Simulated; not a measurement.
The fermium ion Fm66+, 34 electrons, occupied as [Ar] 3d10 4s2 4p4.

Calculated with a radial shooting solver on a logarithmic mesh with Libxc functionals: non-relativistic Kohn-Sham, TPSS, spin-polarised, spherical densities, point nucleus; open shells are filled with parallel spins first (spin-orbit coupling, left out, can overturn this in heavy ions); meta-GGA in the generalised Kohn-Sham scheme; relativity is left out, which matters for an element this heavy.

Energy parts (hartree):
| part | energy |
|---|---|
| total | -27486.2037 |
| kinetic | 27484.2690 |
| electron-nucleus | -59059.6660 |
| Hartree | 4420.0195 |
| exchange-correlation | -330.8262 |

Orbitals (lengths in bohr, moments of r in powers of bohr):
1s up: occ. 1; eigenvalue (hartree) -4543.932; <r> 0.01511; <r^4> 2.339e-07
1s down: occ. 1; eigenvalue (hartree) -4543.821; <r> 0.01511; <r^4> 2.339e-07
2s up: occ. 1; eigenvalue (hartree) -924.7593; <r> 0.06292; <r^4> 0.00003575
2s down: occ. 1; eigenvalue (hartree) -924.7169; <r> 0.06292; <r^4> 0.00003575
2p up: occ. 3; eigenvalue (hartree) -902.1450; <r> 0.05301; <r^4> 0.00002204
2p down: occ. 3; eigenvalue (hartree) -902.0576; <r> 0.05301; <r^4> 0.00002204
3s up: occ. 1; eigenvalue (hartree) -342.5162; <r> 0.1525; <r^4> 0.001020
3s down: occ. 1; eigenvalue (hartree) -342.4503; <r> 0.1525; <r^4> 0.001018
3p up: occ. 3; eigenvalue (hartree) -331.8289; <r> 0.1441; <r^4> 0.0008688
3p down: occ. 3; eigenvalue (hartree) -331.7344; <r> 0.1441; <r^4> 0.0008676
3d up: occ. 5; eigenvalue (hartree) -312.4482; <r> 0.1242; <r^4> 0.0005329
3d down: occ. 5; eigenvalue (hartree) -312.3490; <r> 0.1242; <r^4> 0.0005323
4s up: occ. 1; eigenvalue (hartree) -174.1708; <r> 0.2907; <r^4> 0.01229
4s down: occ. 1; eigenvalue (hartree) -173.6340; <r> 0.2909; <r^4> 0.01233
4p up: occ. 3; eigenvalue (hartree) -169.2180; <r> 0.2852; <r^4> 0.01172
4p down: occ. 1; eigenvalue (hartree) -168.6935; <r> 0.2853; <r^4> 0.01175

The highest occupied level is 4p down at -4590.4 eV. The electron density at the nucleus is 7.253e+05 e/bohr^3. The spin density at the nucleus is 4.242 e/bohr^3 (1s -4.014, 2s 1.774, 3s 3.370, 4s 3.112).

The run behind this took 0.14 s of wall time on one thread (processor not recorded).
